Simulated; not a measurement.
Input:

Input:
```yaml
crystal:
  periodic: [false, false, false]
  atoms:
    - {symbol: Ga, position_ang: [0.26721232, -0.24668693, -0.31335001]}
    - {symbol: F, position_ang: [-1.59772289, -0.19658130, 0.23182836]}
    - {symbol: F, position_ang: [-0.62546003, 1.47894354, -0.25813325]}
    - {symbol: F, position_ang: [1.30278495, -0.43266281, 1.10562158]}
basis:
  gaussian:
    orbitals: aug-cc-pVTZ
hamiltonian:
  xc: hf
magnetization: {spin_polarized: true, initial_magnetization: 2}
```

Problem. Predict the final energy.

Solution. -2221.68136 Eh (HF/aug-cc-pVTZ). This is triplet GaF3 (unrestricted, ⟨S²⟩ = 2.02) at a distorted geometry, not the trigonal planar singlet ground state. The basis has 197 functions.
